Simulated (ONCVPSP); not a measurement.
**PBE ONCV dataset for Ni, scalar-relativistic all-electron reference.**

ONCVPSP 4.0.1 input, shortened (lines: element, Z, core and valence counts, functional; n l f; lmax; l rc ep ncon nbas qcut; lloc lpopt rc5 dvloc0; l nproj debl; icmod fcfact rcfact), PBE, scalar-relativistic:

```
  Ni 28.00    4    3        4      upf
    1    0    2.00
    2    0    2.00
    2    1    6.00
    3    0    2.00
    3    1    6.00
    3    2    8.00
    4    0    1.50
    3
    0    2.20    0.00    4    9    3.50
    1    1.10    0.00    4    7   15.40
    2    1.40    0.00    4    9    9.00
    3    2.10    0.33    4    6    4.80
    4    5    0.85    2.00
    0    1    1.80
    1    2    3.60
    2    3    0.30
    3    2    1.40
    3    2.75    1.20
```

All-electron outer shells of the reference configuration (PBE, scalar-relativistic, ld1.x):

| shell | level (eV) | outermost node (bohr) | outermost maximum (bohr) |
| --- | --- | --- | --- |
| 3s | -115.41 | 0.30 | 0.64 |
| 3p | -75.74 | 0.27 | 0.65 |
| 3d | -13.20 | – | 0.63 |
| 4s | -9.28 | 0.92 | 2.18 |

Problem. Does the generator finish with these settings?

Solution. No. ONCVPSP 4.0.1 stopped with "test_data: must have ncon+3 <= nbas <= ncon+5, l= 3": the input breaks a rule of the program on the basis size: nbas must lie between ncon + 3 and ncon + 5.

Timing: the ONCVPSP run behind this lasted 0.01 s of wall time on one thread (processor not recorded).
